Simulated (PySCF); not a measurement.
Do core-level shifts follow atomic charges?

Species: C5H10Se.
Atom-mapped SMILES: `[CH2:1]=[CH:2][C@H:3]([SeH:4])[CH2:5][CH3:6]`

Binding energies: delta-SCF UKS SCAN, pcX-2 on the ionised atom, pcseg-1 elsewhere, spin-free X2C (PySCF 2.14.0). Charges: PBE0/pcSseg-1 ground-state density, for the ionised atom.

| atom | environment | C 1s (eV) | Mulliken (e) | IAO (e) | Hirshfeld (e) | ESP (e) |
| --- | --- | --- | --- | --- | --- | --- |
| C1 | terminal =CH2 carbon | 290.19 | -0.132 | -0.306 | -0.094 | -0.498 |
| C6 | methyl carbon | 290.60 | -0.267 | -0.410 | -0.115 | -0.089 |
| C2 | alkene CH carbon | 290.61 | -0.167 | -0.139 | -0.044 | +0.309 |
| C5 | chain CH2 carbon | 290.70 | -0.207 | -0.243 | -0.071 | +0.082 |
| C3 | sp3 carbon bound to selenium | 291.09 | -0.354 | -0.194 | -0.034 | -0.502 |

Task: Give the correlation coefficient and slope of binding energy on charge for each scheme.

Result: Hirshfeld: r = 0.65, slope 6.1 eV per e; IAO: r = 0.41, slope 1.2 eV per e; ESP: r = 0.00, slope 0.0 eV per e; Mulliken: r = -0.88, slope -3.2 eV per e. Hirshfeld charges have the highest r, on only 5 points.

Task: The point-charge model writes a binding energy as kq + V + constant, with V the potential of the other atoms' charges at the site. What does it give with the Hirshfeld charges?

Result: V = Σ 14.40 eV Å × q/r over all other atoms: +1.01 eV at C1, +1.23 eV at C6, -0.05 eV at C2, +0.41 eV at C5, -0.13 eV at C3. Fitting binding energy − V to q gives k = 24.0 eV per e and leaves an rms residual of 0.25 eV, against 0.22 eV for the fit on q alone. The model has no term for differences in relaxation between sites.

The structure is a single PBE0-D3(BJ)/def2-SVP conformer in the gas phase; no vibrational or solvent corrections.

Conformer computed: `[CH2:1]=[CH:2][C@H:3]([SeH:4])[CH2:5][CH3:6]`: C1–C2–C3–Se4 -108°, C2–C3–C5–C6 -64°, H–Se4–C3–C2 -164°.

Cost: of two timed runs behind this (inputs of 16 atoms), the shorter took 23 s of wall time and the longer 70 s, on one thread (processor not recorded). Of these: PBE0/pcSseg-1 NMR shielding, 23 s.
